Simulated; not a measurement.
Reactions of C₂H₂F₆HfO, SMILES `FC(F)(F)C[O][Hf]([F])([F])[F]`.

Calculated with an electronic-structure code (gas phase, PBE0-D4/def2-TZVP geometries, no zero-point term in ΔE). CCSD(T)/CBS adds triple-zeta CCSD(T) − MP2 to the extrapolated MP2 energy (def2 sets, frozen cores). This one scheme is used for every species. DFT in def2-TZVPP. Elements past krypton have def2 core potentials. For Br, Hf, I, In, Ti outer-core shells are correlated without core-valence functions, which leaves a few kJ/mol of doubt a bond. Scalar relativity is left out up to krypton. Each species was taken in one conformer, which may not be the lowest. Close contacts that the SMILES don't draw, and that count in the energies: F···In 2.52 Å in `[F][In]([F])[O]CC(F)(F)F`; F···Al 2.03 Å in `[F][Al]([F])[O]CC(F)(F)F`; H···Hf 2.70 Å in `C[S][Hf]([F])([F])[F]`.

```
                                                                                                             reaction  r2SCAN-D4 (kJ/mol)
                      `FC(F)(F)C[O][Hf]([F])([F])[F]` + ethylmethylamine → `CC[N](C)[Hf]([F])([F])[F]` + `OCC(F)(F)F`                  70
                                        `FC(F)(F)C[O][Hf]([F])([F])[F]` + HI → `FC(F)(F)CI` + `[OH][Hf]([F])([F])[F]`                 -26
                        `FC(F)(F)C[O][Hf]([F])([F])[F]` + `CCN(C)BCl` → `CC[N](C)[Hf]([F])([F])[F]` + `FC(F)(F)COBCl`                  84
                                       `FC(F)(F)C[O][Hf]([F])([F])[F]` + H₂O → `[OH][Hf]([F])([F])[F]` + `OCC(F)(F)F`                   1
                                         `FC(F)(F)C[O][Hf]([F])([F])[F]` + HI → `[F][Hf]([F])([F])[I]` + `OCC(F)(F)F`                 -12
                                `FC(F)(F)C[O][Hf]([F])([F])[F]` + `N=C=O` → `O=C=[N][Hf]([F])([F])[F]` + `OCC(F)(F)F`                   5
            `FC(F)(F)C[O][Hf]([F])([F])[F]` + `[F][In]([F])[I]` → `[F][Hf]([F])([F])[I]` + `[F][In]([F])[O]CC(F)(F)F`                 102
          `FC(F)(F)C[O][Hf]([F])([F])[F]` + `[OH][Al]([F])[F]` → `[F][Al]([F])[O]CC(F)(F)F` + `[OH][Hf]([F])([F])[F]`                 -13
                                     `FC(F)(F)C[O][Hf]([F])([F])[F]` + CH₃SH → `C[S][Hf]([F])([F])[F]` + `OCC(F)(F)F`                  47
`FC(F)(F)C[O][Hf]([F])([F])[F]` + `[F][Ti]([F])([F])[Br]` → `[F][Hf]([F])([F])[Br]` + `FC(F)(F)C[O][Ti]([F])([F])[F]`                  -8
```

Task: Give the CCSD(T)/CBS values in the same order. (Estimate.)

Result: The calculation gave: 68, -36, 86, 5, -10, 4, 103, -8, 51, -10 kJ/mol.

Largest T1 diagnostic: 0.022, for `[F][Ti]([F])([F])[Br]`.

Wall-clock times of runs on species here (2 to 16 atoms): PBE0-D4/def2-TZVPP single point (22 runs), 0.2 to 20 s each on 2 to 4 threads, plus one NVIDIA H100 GPU for 7 of the runs; r2SCAN-D4/def2-TZVPP single point (22 runs), 0.45 to 16 s each on 2 to 4 threads, plus one NVIDIA H100 GPU for 7 of the runs; PBE0-D4/def2-TZVP relaxation (22 runs), 0.8 to 92 s each on 2 to 4 threads, plus one NVIDIA H100 GPU for 8 of the runs; CCSD(T)/def2-TZVPP single point (22 runs), 0.3 s to 12 min each on 2 to 4 threads, plus one NVIDIA H100 GPU for 9 of the runs; PBE0-D4/def2-TZVP vibrational analysis (18 runs), 0.8 s to 4.4 min each on 2 to 4 threads, plus one NVIDIA H100 GPU for 4 of the runs. They ran on various AMD EPYC, Arm Neoverse and Intel Xeon processors (where recorded). Some hosts and some GPUs were shared, and the program was a development build.
